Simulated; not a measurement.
Program: an electronic-structure code. Geometries: PBE0-D4/def2-TZVP. ΔE: electronic, gas phase. CCSD(T)/CBS adds triple-zeta CCSD(T) − MP2 to the extrapolated MP2 energy (def2 sets, frozen cores). DFT in def2-TZVPP. Each species was taken in one conformer, which may not be the lowest. Close contacts that the SMILES don't draw, and that count in the energies: S···B 2.14 Å in `BCSBO`.

Reaction (ligand exchange at a B–C bond): `BCSBO` + `O[SiH2]S` → `BO[SiH2]S` + `CSBO`

CCSD(T)/CBS gives -102.0 kJ/mol.

**Question.** Another level gave -92.5 kJ/mol. Which?
A. SCS-MP2/def2-TZVPP
B. PBE-D4/def2-TZVPP
C. HF/def2-TZVPP
D. PBE0-D4/def2-TZVPP

**Answer.** D. PBE0-D4 -92.5, SCS-MP2/def2-TZVPP -109.5, PBE-D4 -85.9, HF/def2-TZVPP -150.2 kJ/mol.

Largest T1 diagnostic among the species: 0.014.

The D4 term adds +5.7 kJ/mol with B3LYP and +2.7 kJ/mol with PBE0; it sums over pairs of atoms, weighted by their polarisabilities, and B3LYP, whose exchange is more repulsive, gets the larger term. From PBE to PBE0 (25 % exact exchange), in def2-TZVPP and without D4, ΔE moves by −6.0 kJ/mol. In def2-TZVPP, CCSD(T) changes the Hartree–Fock value by +46.2 kJ/mol (the triples alone add +7.7 kJ/mol) and MP2 changes it by +52.5 kJ/mol.

B3LYP here is the variant with VWN-RPA as its local correlation; programs differ in this.

CCSD(T)/CBS has its own doubt, a few kJ/mol and more with outer-core shells, so smaller differences from it don't rank the levels.

Wall-clock times of runs on species here (7 to 11 atoms): PBE-D4/def2-TZVPP single point (4 runs), 2.1 to 3.9 s each on 2 to 4 threads; PBE0-D4/def2-TZVP vibrational analysis (3 runs), 1.7 to 2.5 min each on 2 threads. They ran on various AMD EPYC, Arm Neoverse and Intel Xeon processors. The hosts were shared, so the times are rough. The program was a development build.
